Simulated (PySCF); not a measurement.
Ranking problems on computed properties.

Species are written as SMILES; each is one conformer at its optimised geometry, gas phase, non-relativistic unless stated. Electronic properties by PySCF.

The conformers computed, where there is a choice (atom-mapped SMILES and torsion angles):
- `[CH3:1][C:2]([CH3:3])([CH3:4])[CH:5]=[O:6]`: C1–C2–C5–O6 0°
- `[CH3:1]/[CH:2]=[C:3](\[CH3:4])[O:5][CH3:6]`: C2–C3–O5–C6 0°
- `[CH3:1][CH2:2][C@@H:3]([CH3:4])[C@@H:5]([CH3:6])[C:7](=[O:8])[Cl:9]`: C1–C2–C3–C4 174°, C2–C3–C5–C6 -178°, C3–C5–C7–O8 -31°
- `[CH3:1][S:2][Si@@H:3]([F:4])[CH2:5][C@@H:6]([CH3:7])[SiH3:8]`: C1–S2–Si3–F4 42°, S2–Si3–C5–C6 46°, Si3–C5–C6–C7 64°
- `[CH3:1][CH2:2][CH2:3][CH2:4][P@H:5](=[S:6])[CH2:7][CH3:8]`: C1–C2–C3–C4 -178°, C2–C3–C4–P5 -62°, C3–C4–P5–S6 -44°, C4–P5–C7–C8 -173°
- `[CH3:1][CH2:2][C:3]#[C:4][C:5](=[O:6])[CH:7]=[O:8]`: C4–C5–C7–O8 0°
- `[CH3:1]/[CH:2]=[CH:3]\[CH2:4][CH2:5][OH:6]`: C2–C3–C4–C5 -97°, C3–C4–C5–O6 67°, H–O6–C5–C4 -52°
- `[CH3:1][NH:2][C@@H:3]1[SiH2:4][C@@:5]12[CH2:6][C@@H:7]2[C:8]#[N:9]`: C1–N2–C3–Si4 -83°

Question: Rank by smallest rotational constant, highest first (GFN2-xTB).
A. `C([Si@H](F)SC)[C@@H](C)[SiH3]`
B. `CC(C)(C)C=O`
C. `C/C=C(\C)OC`
D. `CCCC[P@H](=S)CC`
E. `CC[C@@H](C)[C@@H](C)C(=O)Cl`

Answer: B (2.756 GHz), C (1.807 GHz), E (0.826 GHz), D (0.627 GHz), A (0.499 GHz).

Give the two extremes of that set in cm⁻¹.

`CS[Si@@H](F)C[C@@H](C)[SiH3]`: 0.0166 cm⁻¹; `CC(C)(C)C=O`: 0.0919 cm⁻¹.

Question: Rank by HOMO–LUMO gap, lowest first (PBE0/pcSseg-1 at GFN2-xTB geometries).
A. `CS[Si@@H](F)C[C@@H](C)[SiH3]`
B. `CCC#CC(=O)C=O`
C. `C/C=C\CCO`
D. `CN[C@@H]1[SiH2][C@@]12C[C@@H]2C#N`
E. `CC[C@@H](C)[C@@H](C)C(=O)Cl`

Answer: B (4.66 eV), D (5.98 eV), A (6.99 eV), E (7.25 eV), C (7.56 eV).

Question: Rank by HOMO energy, lowest first (PBE0/pcSseg-1 at GFN2-xTB geometries).
A. `CC(C)(C)C=O`
B. `CN[C@@H]1[SiH2][C@@]12C[C@@H]2C#N`
C. `CC[C@@H](C)[C@@H](C)C(=O)Cl`
D. `CCCC[P@H](=S)CC`

Answer: C (-8.26 eV), A (-7.28 eV), D (-6.52 eV), B (-6.15 eV).

Question: Rank by dipole moment, highest first (PBE0/pcSseg-1 at GFN2-xTB geometries).
A. `O(/C(C)=C/C)C`
B. `CS[Si@@H](F)C[C@@H](C)[SiH3]`
C. `CCCC[P@H](=S)CC`
D. `CC(C)(C)C=O`
E. `CC[C@@H](C)[C@@H](C)C(=O)Cl`
F. `C/C=C\CCO`

Answer: C (4.27 D), E (3.00 D), D (2.78 D), F (1.60 D), B (0.97 D), A (0.70 D).

By how much do the two ends of that ranking differ?

By 3.57 D, between `CCCC[P@H](=S)CC` and `C/C=C(\C)OC`.

Timing: 8 timed runs behind this (PBE0/pcSseg-1 NMR shielding; inputs of 14 to 23 atoms) took 16 s to 2.5 min of wall time each (median 58 s), on one thread of Intel Xeon Platinum 8488C or Intel Xeon at 2.5 GHz (where recorded). Some hosts were shared with other jobs.
